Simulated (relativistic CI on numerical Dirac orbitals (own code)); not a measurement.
# Calculated levels, Db XCIV

Calculated at this level of theory: Dirac-Coulomb-Breit CI, orbitals from a KLI potential per configuration, model QED (radiative potential, 1s self-energy scaled to tabulated hydrogen-like ionisation energies), unscaled Slater integrals (own radial code, finite nucleus).

Configuration list (outside the closed core [Ne]): 3s2, 3s.3p, 3p2, 3s.3d, 3d2, 3p.3d, 3p.4s, 3s.4s, 3d.4s, 3s.4p, 3s.4d, 3s.4f, 3s.5s, 3s.5p, 4s2, 3s.5d. Levels of other configurations are missing.

| No. | Configuration | Term | J | E (Ry) | % | Landé g | Lifetime (s) | jj configuration (%) |
| --- | --- | --- | --- | --- | --- | --- | --- | --- |
| 1 | 3s2 | 1S | 0 | 0.00 | 99 |  |  | closed (99) |
| 2 | 3s.3p | 3P° | 0 | 18.57 | 100 |  |  | 3s 3p1/2 (100) |
| 3 | 3s.3p | 3P° | 1 | 20.53 | 68 | 1.297 | 2.17e-11 | 3s 3p1/2 (100) |
| 4 | 3p2 | 3P | 0 | 43.83 | 67 |  | 3.60e-12 | 3p1/2^2 (99) |
| 5 | 3s.3p | 3P° | 2 | 175.12 | 100 | 1.466 | 2.18e-11 | 3s 3p3/2 (100) |
| 6 | 3s.3p | 1P° | 1 | 179.41 | 68 | 1.131 | 1.10e-14 | 3s 3p3/2 (100) |
| 7 | 3p2 | 1D | 2 | 197.40 | 41 | 1.102 | 2.51e-13 | 3p1/2 3p3/2 (61) |
| 8 | 3p2 | 3P | 1 | 198.51 | 98 | 1.451 | 1.62e-14 | 3p1/2 3p3/2 (98) |
| 9 | 3s.3d | 3D | 1 | 199.55 | 98 | 0.494 | 1.75e-14 | 3s 3d3/2 (98) |
| 10 | 3s.3d | 3D | 2 | 202.27 | 44 | 1.105 | 8.80e-15 | 3s 3d3/2 (61) |
| 11 | 3p.3d | 3F° | 2 | 219.21 | 75 | 0.731 | 8.29e-12 | 3p1/2 3d3/2 (100) |
| 12 | 3p.3d | 3D° | 1 | 223.75 | 51 | 0.804 | 1.48e-14 | 3p1/2 3d3/2 (100) |
| 13 | 3s.3d | 3D | 3 | 229.85 | 100 | 1.303 | 5.53e-13 | 3s 3d5/2 (100) |
| 14 | 3s.3d | 1D | 2 | 231.80 | 64 | 1.035 | 3.25e-13 | 3s 3d5/2 (99) |
| 15 | 3p.3d | 3P° | 2 | 252.07 | 48 | 1.262 | 5.17e-13 | 3p1/2 3d5/2 (100) |
| 16 | 3p.3d | 3F° | 3 | 252.54 | 46 | 1.081 | 6.13e-13 | 3p1/2 3d5/2 (100) |
| 17 | 3p2 | 3P | 2 | 355.81 | 66 | 1.300 | 7.47e-15 | 3p3/2^2 (100) |
| 18 | 3p2 | 1S | 0 | 358.14 | 67 |  | 7.52e-15 | 3p3/2^2 (100) |
| 19 | 3p.3d | 3D° | 2 | 377.64 | 53 | 1.029 | 8.56e-15 | 3p3/2 3d3/2 (100) |
| 20 | 3p.3d | 3F° | 3 | 378.70 | 52 | 1.044 | 8.93e-15 | 3p3/2 3d3/2 (100) |
| 21 | 3p.3d | 3P° | 1 | 378.81 | 55 | 1.051 | 8.47e-15 | 3p3/2 3d3/2 (100) |
| 22 | 3p.3d | 3P° | 0 | 378.84 | 100 |  | 8.42e-15 | 3p3/2 3d3/2 (100) |
| 23 | 3d2 | 3F | 2 | 400.79 | 69 | 0.760 | 1.00e-14 | 3d3/2^2 (100) |
| 24 | 3d2 | 3P | 0 | 404.04 | 63 |  | 9.58e-15 | 3d3/2^2 (100) |
| 25 | 3p.3d | 3F° | 4 | 406.69 | 100 | 1.221 | 1.55e-14 | 3p3/2 3d5/2 (100) |
| 26 | 3p.3d | 1D° | 2 | 408.00 | 45 | 1.192 | 1.45e-14 | 3p3/2 3d5/2 (100) |
| 27 | 3p.3d | 3D° | 3 | 409.95 | 68 | 1.200 | 1.46e-14 | 3p3/2 3d5/2 (100) |
| 28 | 3p.3d | 1P° | 1 | 411.47 | 62 | 1.061 | 1.39e-14 | 3p3/2 3d5/2 (100) |
| 29 | 3d2 | 3F | 3 | 430.66 | 100 | 1.054 | 1.95e-14 | 3d3/2 3d5/2 (100) |
| 30 | 3d2 | 3P | 2 | 431.98 | 50 | 1.142 | 1.88e-14 | 3d3/2 3d5/2 (100) |
| 31 | 3d2 | 1G | 4 | 432.27 | 77 | 1.027 | 2.03e-14 | 3d3/2 3d5/2 (100) |
| 32 | 3d2 | 3P | 1 | 432.76 | 100 | 1.474 | 1.85e-14 | 3d3/2 3d5/2 (100) |
| 33 | 3d2 | 3F | 4 | 461.50 | 77 | 1.165 | 2.95e-13 | 3d5/2^2 (100) |
| 34 | 3d2 | 1D | 2 | 462.78 | 48 | 1.177 | 2.58e-13 | 3d5/2^2 (100) |
| 35 | 3d2 | 1S | 0 | 465.90 | 63 |  | 1.98e-13 | 3d5/2^2 (100) |
| 36 | 3s.4s | 3S | 1 | 577.59 | 100 | 1.967 | 2.28e-15 | 3s 4s (100) |
| 37 | 3s.4s | 1S | 0 | 579.60 | 100 |  | 2.33e-15 | 3s 4s (100) |
| 38 | 3s.4p | 3P° | 0 | 587.09 | 100 |  | 7.80e-15 | 3s 4p1/2 (100) |
| 39 | 3s.4p | 3P° | 1 | 587.22 | 67 | 1.300 | 2.63e-15 | 3s 4p1/2 (100) |
| 40 | 3p.4s | 3P° | 0 | 599.37 | 100 |  | 2.97e-15 | 3p1/2 4s (100) |
| 41 | 3p.4s | 3P° | 1 | 599.52 | 67 | 1.300 | 2.57e-15 | 3p1/2 4s (100) |
| 42 | 3s.4p | 3P° | 2 | 650.53 | 100 | 1.477 | 1.38e-14 | 3s 4p3/2 (100) |
| 43 | 3s.4p | 1P° | 1 | 651.09 | 67 | 1.155 | 5.58e-15 | 3s 4p3/2 (100) |
| 44 | 3s.4d | 3D | 1 | 659.44 | 100 | 0.489 | 2.19e-15 | 3s 4d3/2 (100) |
| 45 | 3s.4d | 3D | 2 | 659.50 | 61 | 1.078 | 2.19e-15 | 3s 4d3/2 (100) |
| 46 | 3s.4d | 3D | 3 | 672.47 | 100 | 1.313 | 1.81e-15 | 3s 4d5/2 (100) |
| 47 | 3s.4d | 1D | 2 | 672.67 | 61 | 1.054 | 1.81e-15 | 3s 4d5/2 (100) |
| 48 | 3s.4f | 3F° | 2 | 677.16 | 100 | 0.655 | 8.30e-16 | 3s 4f5/2 (100) |
| 49 | 3s.4f | 3F° | 3 | 677.47 | 65 | 1.034 | 8.26e-16 | 3s 4f5/2 (99) |
| 50 | 3s.4f | 3F° | 4 | 682.80 | 100 | 1.232 | 8.81e-16 | 3s 4f7/2 (100) |
| 51 | 3s.4f | 1F° | 3 | 683.46 | 65 | 1.018 | 8.83e-16 | 3s 4f7/2 (99) |
| 52 | 3p.4s | 3P° | 2 | 756.81 | 100 | 1.471 | 3.08e-15 | 3p3/2 4s (100) |
| 53 | 3p.4s | 1P° | 1 | 757.34 | 67 | 1.133 | 1.83e-15 | 3p3/2 4s (100) |
| 54 | 3d.4s | 3D | 1 | 778.50 | 100 | 0.466 | 2.13e-15 | 3d3/2 4s (100) |
| 55 | 3d.4s | 3D | 2 | 778.63 | 61 | 1.072 | 2.14e-15 | 3d3/2 4s (100) |
| 56 | 3d.4s | 3D | 3 | 809.14 | 100 | 1.306 | 2.36e-15 | 3d5/2 4s (100) |
| 57 | 3d.4s | 1D | 2 | 809.43 | 61 | 1.036 | 2.40e-15 | 3d5/2 4s (100) |
| 58 | 3s.5s | 3S | 1 | 830.52 | 100 | 1.972 | 2.95e-15 | 3s 5s (100) |
| 59 | 3s.5s | 1S | 0 | 831.25 | 100 |  | 3.08e-15 | 3s 5s (100) |
| 60 | 3s.5p | 3P° | 0 | 835.13 | 100 |  | 5.23e-15 | 3s 5p1/2 (100) |
| 61 | 3s.5p | 3P° | 1 | 835.17 | 67 | 1.305 | 3.07e-15 | 3s 5p1/2 (100) |
| 62 | 3s.5p | 3P° | 2 | 866.76 | 100 | 1.481 | 1.39e-14 | 3s 5p3/2 (100) |
| 63 | 3s.5p | 1P° | 1 | 866.96 | 67 | 1.164 | 6.31e-15 | 3s 5p3/2 (100) |
| 64 | 3s.5d | 3D | 1 | 871.08 | 100 | 0.497 | 2.80e-15 | 3s 5d3/2 (100) |
| 65 | 3s.5d | 3D | 2 | 871.11 | 61 | 1.082 | 2.80e-15 | 3s 5d3/2 (100) |
| 66 | 3s.5d | 3D | 3 | 877.77 | 100 | 1.318 | 2.47e-15 | 3s 5d5/2 (100) |
| 67 | 3s.5d | 1D | 2 | 877.88 | 61 | 1.061 | 2.45e-15 | 3s 5d5/2 (100) |
| 68 | 4s2 | 1S | 0 | 1160.61 | 100 |  | 1.16e-15 | closed (100) |

Energies count from the lowest computed level; ° marks odd parity; lifetimes are radiative, by E1, M1, E2, M2 decay to levels of this space only; some are left blank where a channel outside the calculation adds to the decay or the decay crosses a small, uncertain gap. Filled j subshells are mostly left out of the jj labels.

The mean weight of the leading LS term, summed over parents, in these 68 levels is 78 %, and that of the leading jj configuration (from the same eigenvectors) 99 %, so jj coupling describes them better and the LS labels are nominal.

At this charge energies of transitions that change n are usually good to better than 1 %, and those within a shell (Δn = 0) to a few per cent.

LS names give the leading component of a level, which can be under half, so a name can repeat, a term be missing and a line seem to break the LS rules.

Cost: the run behind this needed 0.44 s of wall time on one thread (processor not recorded).
